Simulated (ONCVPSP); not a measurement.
## Cutoff test, zinc, ONCV

Zn, optimised norm-conserving Vanderbilt (ONCV), made with ONCVPSP 4.0.1 (PBEsol, scalar-relativistic). Core [Ne], reference 3s2 3p6 3d10 4s1.5 4p0.5. Waves: 3s+4s: rc 1.20 bohr, ncon 4, nbas 7, qcut 9.6 1/bohr, 2 projectors; 3p+4p: rc 1.15 bohr, ncon 4, nbas 8, qcut 10.5 1/bohr, 2 projectors; 3d: rc 1.05 bohr, ncon 4, nbas 9, qcut 15.9 1/bohr, 2 projectors, debl 3.2 Ha. Local part: polynomial inside 0.95 bohr (lpopt 5, dvloc0 -1 Ha). Core correction: Teter function, fcfact 1.3, rcfact 1.35.

Task: For each optimised wave give the share of its norm inside rc, the residual kinetic energy above qcut (Ha) and the cutoffs (Ha) for errors of 10, 1, 0.1 and 0.01 mHa per electron.

Result:

```csv
wave,norm inside rc,residual KE,10 mHa,1 mHa,0.1 mHa,0.01 mHa
3s,0.961,9.2e-06,13.7,31.3,39.2,46.6
4s,0.045,1.3e-05,10.3,27.1,38.6,48.4
3p,0.919,2.9e-05,36.6,44.8,51.5,92.5
4p,0.012,1.5e-06,21.4,32.9,42.4,50.0
3d,0.706,1.0e-06,79.8,94.8,106.9,115.7
d projector 2,0.058,1.1e-06,73.9,91.7,106.3,116.6
```

The occupied waves need 95 Ha and 107 Ha for 1 and 0.1 mHa. 2 of 4 tests not solved or not reliable.

The ONCVPSP run behind this took 5.1 s on one thread (processor not recorded).
